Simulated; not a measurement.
Values are calculated unless marked as measured or tabulated.
All-electron atom: Pr V in [Xe] 4f1.

Code: a radial shooting solver on a logarithmic mesh with Libxc functionals. Model: scalar-relativistic Kohn-Sham, PBE, spin-polarised, spherical densities, finite nucleus; open shells are filled with parallel spins first (spin-orbit coupling, left out, can overturn this in heavy ions); Fermi nuclear charge, rms radius 4.8919 fm.

Energy parts (hartree):
total: -9234.0428
kinetic: 9806.8235
electron-nucleus: -22300.9763
Hartree: 3474.1101
exchange-correlation: -214.0001

Orbitals (lengths in bohr, moments of r in powers of bohr):
orbital  occ.  eigenvalue (hartree)      <r^4>
1s down     1             -1538.410  1.645e-06
1s up       1             -1538.410  1.645e-06
2s up       1             -249.0920  0.0002699
2s down     1             -249.0919  0.0002699
2p up       3             -223.0832  0.0001982
2p down     3             -223.0831  0.0001982
3s up       1             -55.29992    0.01087
3s down     1             -55.28821    0.01086
3p up       3             -47.06156    0.01135
3p down     3             -47.04991    0.01135
3d up       5             -35.48841   0.009360
3d down     5             -35.47937   0.009348
4s up       1             -12.51785     0.2718
4s down     1             -12.48578     0.2717
4p up       3              -9.81065     0.3536
4p down     3              -9.77846     0.3536
4d up       5              -5.93213     0.5683
4d down     5              -5.89996     0.5694
5s up       1              -2.98394      7.398
5s down     1              -2.96645      7.481
5p up       3              -2.26054      12.25
5p down     3              -2.24730      12.41
4f up       1              -1.79808      2.551
4f down     0              -1.76874      2.634

The highest occupied level is 4f up at -48.928 eV. The spin density at the nucleus is 0.164 e/bohr^3 (1s 0.002, 2s -0.071, 3s -1.673, 4s -0.072, 5s 1.977). The electron density at the nucleus is 4.336e+05 e/bohr^3 (large components only). Spin moment in Bohr magnetons: 1. Summed over all electrons, <r^2> = 34.29 bohr^2, which gives a Langevin (diamagnetic) susceptibility term of -27.2 x 10^-6 cm^3/mol.

The calculation behind this took 0.36 s of wall time on one thread (processor not recorded).
